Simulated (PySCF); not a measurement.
A PySCF script (with the pyscf-properties extension) for the NMR shieldings of `C1=C(B)[Se]C=C1BOC`, C$_{5}$H$_{8}$B$_{2}$OSe, on a GFN2-xTB geometry:

```python
import basis_set_exchange as bse
import numpy as np
from pyscf import gto, dft
from pyscf.prop import nmr

atoms = """
B    -3.969772   -0.204418    0.370151
C    -2.520065   -0.454361   -0.015352
C    -1.406348    0.252938    0.380805
C    -0.145122   -0.168290   -0.105389
B     1.206279    0.529848    0.243490
O     2.320185    0.023034   -0.281864
C     3.606617    0.540101   -0.068426
C    -0.249462   -1.264841   -0.930850
Se   -1.971790   -1.859357   -1.164548
H    -4.823860   -0.879787   -0.058319
H    -4.218559    0.672041    1.104055
H    -1.499317    1.100842    1.040012
H     1.228329    1.481280    0.947797
H     3.581696    1.463346    0.517620
H     4.068594    0.738399   -1.038655
H     4.204471   -0.206696    0.460408
H     0.581124   -1.752049   -1.410845
"""
names = dict.fromkeys(["B", "C", "O", "Se", "H"], "pcSseg-1")
basis = {el: gto.basis.parse(bse.get_basis(n, elements=[el], fmt="nwchem")) for el, n in names.items()}
mol = gto.M(atom=atoms, basis=basis, charge=0, verbose=0)
mf = dft.RKS(mol, xc="PBE0")
mf.grids.level = 2
mf.grids.alignment = dft.numint.BLKSIZE   # the property module wants whole blocks of grid points
mf.conv_tol = 1e-9
mf.kernel()

calc = nmr.RKS(mf)   # GIAO
C = mf.mo_coeff
Co = C[:, mf.mo_occ > 0]
resp = mf.gen_response(singlet=True, hermi=2)
def vind(x):   # induced exchange potential for any number of trial vectors
    d = np.einsum("pi,xij,qj->xpq", C, 2 * x.reshape(-1, C.shape[1], Co.shape[1]), Co, optimize=True)
    return np.einsum("xpq,pi,qj->xij", resp(d - d.transpose(0, 2, 1)), C, Co, optimize=True).ravel()
mo1, _ = nmr.rhf.solve_mo1(calc, with_cphf=vind)
sigma = calc.kernel(mo1)
for i, s in enumerate(sigma):   # ppm
    w = np.linalg.eigvalsh((s + s.T) / 2)
    print("%2d %-2s iso %8.1f  s11 %8.1f  s22 %8.1f  s33 %8.1f" % (i, mol.atom_pure_symbol(i), w.mean(), *w))
```

Q: What are the results?

A: 
```
 0 B  iso     39.4  s11     -8.9  s22     -1.5  s33    128.4
 1 C  iso     18.7  s11    -51.7  s22    -16.8  s33    124.8
 2 C  iso     21.0  s11    -56.6  s22     -7.2  s33    126.9
 3 C  iso     35.0  s11    -43.6  s22      5.6  s33    142.9
 4 B  iso     62.6  s11     47.6  s22     51.5  s33     88.8
 5 O  iso    164.4  s11    -49.9  s22    182.5  s33    360.6
 6 C  iso    123.6  s11     88.3  s22     99.8  s33    182.7
 7 C  iso     10.3  s11   -108.8  s22      1.9  s33    137.9
 8 Se iso   1013.5  s11    640.8  s22   1096.8  s33   1302.9
 9 H  iso     25.0  s11     19.9  s22     25.5  s33     29.5
10 H  iso     24.6  s11     20.5  s22     25.9  s33     27.6
11 H  iso     23.3  s11     20.7  s22     23.0  s33     26.3
12 H  iso     26.2  s11     23.7  s22     26.7  s33     28.0
13 H  iso     27.4  s11     24.3  s22     26.0  s33     31.8
14 H  iso     27.2  s11     23.4  s22     25.3  s33     32.9
15 H  iso     27.2  s11     23.6  s22     25.1  s33     33.0
16 H  iso     22.2  s11     18.6  s22     19.2  s33     29.0
```

These numbers come from an equivalent density-fitted implementation of the same equations, which agrees with the script to about 0.01 ppm for H and up to a few tenths of a ppm for heavy atoms, so last digits may differ.

Relativistic effects, spin–orbit coupling among them, are left out; they matter for Se and for the light atoms bonded to it.

Size and cost of the density-fitted run: 217 basis functions, 42 s wall time on 1 thread of an Arm Neoverse V2, shared host; peak memory 0.9 GiB.
